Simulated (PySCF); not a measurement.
## Calculated NMR data

- coordinates at the GFN2-xTB level
- GIAO PBE0/pcSseg-1 shieldings
- code: PySCF 2.14
- non-relativistic Hamiltonian, averaged over atoms made equivalent by symmetry, fast rotation or ring inversion, one conformer, in vacuum

Shifts are taken against calculated references (same method and geometry level): 1H (31.72 ppm) and 13C (186.93 ppm) vs TMS. Splittings of carbon signals by F and P are missing where no couplings were computed. Where no couplings were computed, multiplicities follow the n + 1 count of equivalent neighbours, and m marks all less simple cases (inequivalent or close neighbours, rings, F or P nearby). Shifts are as computed. Against solution values, carbons near 30 ppm lie about +3 ppm off and those near 130 ppm about +5 ppm. Of 1309 compounds with measured shifts, 239 miss one by over three times the rms of a fit or turn the order of signals round; such compounds aren't used in these exercises. Groups on amide-type nitrogens are kept apart (slow C–N rotation).

**1.** `Cc1nn([SiH3])c(C)c1F`, C$_{5}$H$_{9}$FN$_{2}$Si. 1H NMR (600 MHz, computed): δ 5.16 (s, 3H), 2.43 (s, 3H), 2.42 (s, 3H). 13C{1H} NMR (computed): δ 158.6 (C), 144.0 (C), 134.3 (C), 13.5 (CH3), 10.2 (CH3).

**2.** `InChI=1S/C4H13NO3Si2/c1-5(2)4(6)3-7-10-8-9/h3,10H2,1-2,9H3`. 1H NMR (600 MHz, computed): δ 5.20 (s, 2H), 5.11 (s, 3H), 4.79 (s, 2H), 3.23 (s, 3H), 2.91 (s, 3H). 13C{1H} NMR (computed): δ 177.2 (C), 66.6 (CH2), 36.9 (CH3), 35.2 (CH3).

Cost: of two timed runs behind this (PBE0/pcSseg-1 NMR shielding; inputs of 18 to 23 atoms), the shorter needed 68 s of wall time and the longer 2.3 min, on one thread of Arm Neoverse N1. The hosts were shared with other jobs.
